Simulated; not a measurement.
All-electron atom: Rn XVI in [Xe] 4f14 5d3. All-electron calculation, scalar-relativistic Kohn-Sham, exchange-only LDA, spin-polarised, spherical densities, point nucleus; open shells are filled with parallel spins first (spin-orbit coupling, left out, can overturn this in heavy ions). Program: a radial shooting solver on a logarithmic mesh with Libxc functionals.

Normalised radial functions P(r) = r R(r), r in bohr:

```
   r/bohr * 5s up (the largest magnitude, 1.4, reaches the edge; | marks zero)
 0.002582                             |   *
 0.003883                             |    *
 0.005793                             |    *
 0.008711                             |    *
   0.0131                             |  *
   0.0197                            *|
  0.02939                       *     |
   0.0442                     *       |
  0.06646                            *|
  0.09915                             |        *
   0.1491                             |       *
   0.2242                   *         |
   0.3372                *            |
    0.503                             |             *
   0.7564                             |                          *
    1.138                             |           *
    1.697                             |*
    2.552                             *
```

5s up: eigenvalue -474.50 eV, 4 radial nodes at r = 0.0173, 0.0704, 0.182, 0.416 bohr, <r> = 0.743 bohr, 90 % of the charge inside 1.04 bohr.

Time and hardware: the calculation behind this took 0.31 s of wall time on one thread (processor not recorded).
